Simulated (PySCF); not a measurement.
PW91 on Po⁻ (polonium, charge -1), [Xe] 4f14 5d10 6s2 6p5, 2P determinant. Computed with PySCF 2.14 in def2-TZVPPD with the def2 core potential (60 electrons), with scalar relativity through the core potential.

```
cycle= 1 E= -237.974981451923  delta_E= -0.0126  |g|= 0.0171  |ddm|= 0.676
cycle= 2 E= -237.974941077428  delta_E= 4.04e-05  |g|= 0.019  |ddm|= 0.0676
cycle= 3 E= -237.975173487455  delta_E= -0.000232  |g|= 0.00414  |ddm|= 0.0473
cycle= 4 E= -237.975185292409  delta_E= -1.18e-05  |g|= 0.000244  |ddm|= 0.00896
cycle= 5 E= -237.975185374567  delta_E= -8.22e-08  |g|= 9.33e-05  |ddm|= 0.00113
cycle= 6 E= -237.975185384968  delta_E= -1.04e-08  |g|= 1.39e-05  |ddm|= 0.000323
cycle= 7 E= -237.975185385264  delta_E= -2.96e-10  |g|= 2.27e-06  |ddm|= 5.47e-05
converged SCF energy = -237.975185385264  <S^2> = 0.7525488  2S+1 = 2.0025472
```

Highest occupied orbital energy: 0.673 eV; ⟨L²⟩ = 2.02; populations by l: s 4.00, p 11.00, d 10.00, f 0.00.

Can this result be used?

With care. The run converged. Energies and moments cover only the electrons outside the core potential. Spin-orbit coupling, absent here, splits the open shell strongly. At PW91 the highest occupied level has a positive energy, so only the finite basis holds that electron; in a semilocal or global hybrid functional this comes from self-interaction and does not mean that the real anion is unbound.
